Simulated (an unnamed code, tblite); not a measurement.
Removing an electron: Ti(fmdH)3 (C3H9N6Ti). Charge 0, multiplicity 2. Geometry: r2SCAN-D4/def2-SVP. The unnamed code, gas phase; energy differences of separate SCF runs; the oxidised species is a singlet (the triplet lies 1.79 eV higher at PBE0-D4/def2-TZVP).

```xyz
19

Ti    0.125   -0.046    0.184
N    -1.405    1.121   -0.724
C    -1.268    0.472   -1.871
N    -0.339   -0.471   -1.849
H    -2.091    1.867   -0.695
H    -1.879    0.698   -2.769
H    -0.211   -1.012   -2.697
N    -0.383    0.359    2.160
C    -1.317   -0.593    2.132
N    -1.248   -1.421    1.111
H    -0.440    1.030    2.918
H    -2.124   -0.644    2.894
H    -2.042   -2.044    0.996
N     1.805    1.214   -0.293
C     2.555    0.132   -0.306
N     1.994   -0.959    0.219
H     2.158    2.000   -0.830
H     3.566    0.107   -0.767
H     2.541   -1.812    0.187
```

The xTB rows come from tblite. No other spin state of charge 0 was run.

Task: Estimate orbital energies and vertical ionisation energies at: GFN1-xTB; GFN2-xTB; PBE-D4/def2-TZVP; r2SCANh-D4/def2-TZVP; PBE0-D4/def2-TZVP.

Result: 
```csv
level,−HOMO (eV),vertical IE (eV),−LUMO (eV),HOMO–LUMO gap (eV)
GFN1-xTB,–,11.22,–,–
GFN2-xTB,–,9.63,–,–
PBE-D4/def2-TZVP,2.51,5.44,1.97,0.54
r2SCANh-D4/def2-TZVP,3.62,5.84,1.26,2.36
PBE0-D4/def2-TZVP,4.46,6.00,0.63,3.83
```

Relaxing the oxidised species (r2SCAN-D4/def2-SVP) changes its energy by -0.34 eV at PBE-D4/def2-TZVP, so the adiabatic ionisation energy to this nearest minimum is 5.11 eV. At PBE0-D4/def2-TZVP it is 5.53 eV.    HOMO and LUMO are the levels of the spin that leaves or enters (xTB has no such levels and no spin-polarisation term). Other spin states of the ions may lie lower, which would lower the ionisation energy or raise the affinity. Raw xTB energy differences between charge states are shifted by several eV; the methods need an empirical correction for them.

Wall times with 19 atoms in the input: PBE-D4/def2-TZVP single point in the unnamed code (3 runs), 6.5 to 14 s each on 4 threads; PBE0-D4/def2-TZVP single point in the unnamed code (2 runs), 12 s to 1.8 min each on 4 threads; r2SCANh-D4/def2-TZVP single point in the unnamed code (2 runs), 16 s to 2.1 min each on 4 threads. They ran on Arm Neoverse V2. The times give a sense of scale, and aren't a controlled comparison. The hosts were shared, and the unnamed code was a development build.
